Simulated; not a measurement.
Species: Db+. Configuration: [Rn] 5f14 6d2 7s2. All-electron calculation, scalar-relativistic Kohn-Sham, Slater X-alpha with alpha = 0.553, spin-polarised, spherical densities, finite nucleus; open shells are filled with parallel spins first (spin-orbit coupling, left out, can overturn this in heavy ions); Fermi nuclear charge, rms radius 5.96 fm (estimated from 0.836 A^(1/3) + 0.57 fm). Program: a radial shooting solver on a logarithmic mesh with Libxc functionals.

Radial electron density D(r) = 4 pi r^2 rho(r):

| r (bohr) | D(r) (e/bohr) | spin D(r) |
|---|---|---|
| 0.001965 | 89.33 | -0.0000232 |
| 0.002306 | 102.0 | -0.0000288 |
| 0.002706 | 115.0 | -0.0000364 |
| 0.00315 | 127.1 | -0.0000465 |
| 0.003697 | 138.9 | -0.0000618 |
| 0.004338 | 148.8 | -0.0000844 |
| 0.00505 | 155.6 | -0.000116 |
| 0.005927 | 159.4 | -0.000165 |
| 0.006955 | 159.1 | -0.000236 |
| 0.008162 | 155.0 | -0.000336 |
| 0.009502 | 148.7 | -0.000461 |
| 0.01115 | 141.6 | -0.000619 |
| 0.01309 | 136.9 | -0.000777 |
| 0.01523 | 137.9 | -0.000865 |
| 0.01788 | 146.9 | -0.000755 |
| 0.02098 | 164.0 | -0.000188 |
| 0.02442 | 184.8 | 0.00113 |
| 0.02866 | 204.7 | 0.00387 |
| 0.03363 | 214.7 | 0.00854 |
| 0.03947 | 209.9 | 0.0155 |
| 0.04595 | 194.0 | 0.0240 |
| 0.05392 | 176.0 | 0.0333 |
| 0.06327 | 170.3 | 0.0399 |
| 0.07366 | 182.0 | 0.0397 |
| 0.08644 | 202.8 | 0.0295 |
| 0.1014 | 211.6 | 0.0107 |
| 0.1181 | 195.9 | -0.00704 |
| 0.1386 | 163.3 | -0.0117 |
| 0.1626 | 141.0 | 0.00705 |
| 0.1908 | 144.9 | 0.0400 |
| 0.2222 | 158.9 | 0.0591 |
| 0.2607 | 155.2 | 0.0446 |
| 0.306 | 123.3 | 0.00928 |
| 0.3562 | 86.05 | 0.00234 |
| 0.418 | 63.67 | 0.0531 |
| 0.4905 | 60.43 | 0.122 |
| 0.5711 | 60.78 | 0.125 |
| 0.6701 | 54.24 | 0.0373 |
| 0.7864 | 42.50 | -0.0531 |
| 0.9229 | 31.33 | -0.00958 |
| 1.074 | 23.17 | 0.207 |
| 1.261 | 16.42 | 0.549 |
| 1.48 | 10.91 | 0.865 |
| 1.722 | 6.940 | 1.03 |
| 2.021 | 4.220 | 1.02 |
| 2.372 | 2.678 | 0.856 |
| 2.761 | 1.817 | 0.633 |
| 3.24 | 1.176 | 0.396 |
| 3.803 | 0.6763 | 0.208 |
| 4.463 | 0.3242 | 0.0901 |
| 5.195 | 0.1308 | 0.0332 |
| 6.097 | 0.03902 | 0.00922 |
| 7.154 | 0.008669 | 0.00199 |
| 8.329 | 0.001527 | 0.000361 |
| 9.774 | 0.0001708 | 0.0000452 |

D(r) has 5 maxima, at r = 0.00637, 0.0347, 0.0990, 0.237, 0.544 bohr, and minima at 0.0138, 0.0613, 0.171, 0.471 bohr, inside which lie 1.80, 10.61, 30.20, 63.30 electrons.

Cost: the calculation behind this needed 0.47 s (wall time) on one thread (processor not recorded).
